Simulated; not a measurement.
A set of 12 reactions (hydrogenolysis), with CCSD(T)/CBS values in kJ/mol:

```
                                              reaction     ΔE
                `CC[SiH](F)I` + H₂ → `F[SiH2]I` + `CC`   -9.8
                   `C=CCCCCCC` + H₂ → `C=CCCC` + `CCC`  -61.2
              `[F][AlH][SH]` + H₂ → `[AlH2][SH]` + H–F  168.2
                 `CCC(C)C(C)C` + H₂ → `CCC(C)CC` + CH₄  -64.1
       `BC([SiH3])[SiH2]Cl` + H₂ → `BC[SiH2]Cl` + SiH₄   -2.1
                 `B[SiH2]OBF` + H₂ → `FBO[SiH3]` + BH₃  -37.9
     `[F][Ga]([SH])[SeH]` + H₂ → `[F][GaH][SeH]` + H₂S   69.5
              `C#[C][Zn][F]` + H₂ → `[F][ZnH]` + `C#C`   18.8
       `[CH3][SnH2][C]#N` + H₂ → `[CH3][SnH3]` + `C#N`   20.5
`O[SiH2][O][GeH2][OH]` + H₂ → `O[SiH2][O][GeH3]` + H₂O   20.6
                     `CCC(C)C#N` + H₂ → `CCCC` + `C#N`  -18.7
        `[CH3][SnH2][SeH]` + H₂ → `[CH3][SnH3]` + H₂Se   69.9
```

Isolated molecules relaxed with PBE0-D4/def2-TZVP; ΔE leaves out vibrations. CCSD(T)/CBS is the MP2 limit (def2-TZVPP, def2-QZVPP) plus CCSD(T) − MP2 in def2-TZVPP, frozen cores. Small cases extrapolate CCSD(T) itself. Functionals use def2-TZVPP. B3LYP here is the variant with VWN-RPA as its local correlation; programs differ in this. Elements past krypton have def2 core potentials. For Ga, Ge, I, Se, Sn outer-core shells are correlated without core-valence functions, which leaves a few kJ/mol of doubt a bond. Scalar relativity is left out up to krypton. One conformer a species, not always the lowest.

**Question.** Give the mean, mean absolute and largest difference (level minus CCSD(T)/CBS, kJ/mol) for: r2SCAN-D4, B3LYP-D4, ωB97X-V, B2PLYP, r2SCAN, PBE0, B3LYP, HF/def2-TZVPP, MP2/def2-TZVPP, CCSD/def2-TZVPP, CCSD(T)/def2-TZVPP, MP2/def2-QZVPP, SCS-MP2/def2-QZVPP, MP2/CBS(def2). (An estimate is asked.)

**Answer.** The program gave:
```
             level   mean  mean absolute  largest
         r2SCAN-D4    0.9            3.7      7.4
          B3LYP-D4   -3.5            4.1     -7.0
           ωB97X-V   -3.5            4.3    -12.4
            B2PLYP   -6.6            7.3    -13.6
            r2SCAN   -0.8            4.4     -8.1
              PBE0   -8.1            8.8    -14.2
             B3LYP  -12.7           12.7    -23.5
     HF/def2-TZVPP  -21.9           21.9    -38.5
    MP2/def2-TZVPP    4.2            5.2     11.2
   CCSD/def2-TZVPP   -6.9            6.9    -17.3
CCSD(T)/def2-TZVPP   -2.4            3.4    -13.2
    MP2/def2-QZVPP    5.4            6.1      8.9
SCS-MP2/def2-QZVPP   -0.4            3.0     -9.0
     MP2/CBS(def2)    6.4            6.8     12.3
```

The largest T1 diagnostic in the set is 0.018, for `[F][ZnH]` (customary mark 0.02).

CCSD(T)/CBS is a level of theory with its own doubt, and the functionals carry their triple-zeta basis error, so these figures describe this set and don't rank the functionals.

Wall times of runs on species here (2 to 24 atoms): PBE0-D4/def2-TZVPP single point (35 runs), 0.05 to 16 s each on 2 to 4 threads, plus one NVIDIA H100 GPU for 4 of the runs; wB97X-V/def2-TZVPP single point (35 runs), 0.15 to 27 s each on 2 to 4 threads, plus one NVIDIA H100 GPU for 4 of the runs; CCSD(T)/def2-QZVPP single point (15 runs), 0.15 s to 4.8 min each on 2 threads, plus one NVIDIA H100 GPU for 2 of the runs; PBE0-D4/def2-TZVP vibrational analysis (28 runs), 0.15 s to 4.7 min each on 2 to 4 threads, plus one NVIDIA H100 GPU for 2 of the runs. They ran on various AMD EPYC, Arm Neoverse and Intel Xeon processors (where recorded). Some hosts and some GPUs were shared, and the program was a development build.
